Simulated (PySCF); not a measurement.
# Sg⁷⁸⁺: ionisation energy

Sg⁷⁸⁺ [Ar] 3d10 (1S) → Sg⁷⁹⁺ [Ar] 3d9 (2D), as a difference of total energies. Computed with PySCF 2.14 in an even-tempered Gaussian basis (16 s from 28 bohr⁻², ratio 2.5; 13 p from 37 bohr⁻², ratio 2.5; 7 d from 37 bohr⁻², ratio 2.5; 4 f from 140 bohr⁻², ratio 2.7; 3 g from 220 bohr⁻², ratio 2.7), with scalar relativity by spin-free X2C-1e. Correlated levels: outer shells: [Ne] frozen; virtual orbitals above 40 to 60 times the deepest correlated orbital energy dropped. The calculations carry no spin-orbit coupling.

```csv
method,ionisation energy (eV)
UHF,10834.1
LDA,10827.2
PBE,10826.7
PBE0,10829.1
r2SCAN,10830.4
TPSSh,10826.1
r2SCANh,10831.0
MP2 (outer shells),10835.8
SCS-MP2 (outer shells),10835.5
```

A first-order spin-orbit estimate (lowest level to lowest level, LS coupling) adds -146.0 eV.

Breit and QED terms and the two-electron picture change are absent.

For comparison: 10680 ± 120 eV (theoretical estimate listed by NIST; NIST Atomic Spectra Database, ionization energies).
